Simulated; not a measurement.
System: sum formula Si2H4Cl2, charge 0, multiplicity 1. SMILES: Cl[SiH2][SiH2]Cl

Atoms: Cl1, Si2, Si3, Cl4, H5, H6, H7, H8. Bonds: Cl1-Si2, Si2-Si3, Si2-H5, Si2-H6, Si3-Cl4, Si3-H7, Si3-H8.

Optimised bond lengths (Å) and angles (degrees) at several levels: HF/def2-TZVP with the program; r2SCAN/def2-TZVP with the program; B3LYP-D3(BJ)/def2-TZVP with the program.

```csv
coordinate,HF/def2-TZVP,r2SCAN/def2-TZVP,B3LYP-D3(BJ)/def2-TZVP
Cl1-Si2,___,2.066,2.077
Si2-Si3,___,2.340,2.341
Si2-H5,___,1.483,1.478
Si3-Cl4,___,2.066,2.077
Cl1-Si2-Si3,___,107.8,107.6
Cl1-Si2-H5,___,108.5,108.3
```

Problem. Complete the blanks.

Solution. 
- Cl1-Si2, HF/def2-TZVP: 2.070
- Si2-Si3, HF/def2-TZVP: 2.360
- Si2-H5, HF/def2-TZVP: 1.470
- Si3-Cl4, HF/def2-TZVP: 2.070
- Cl1-Si2-Si3, HF/def2-TZVP: 108.1
- Cl1-Si2-H5, HF/def2-TZVP: 108.0
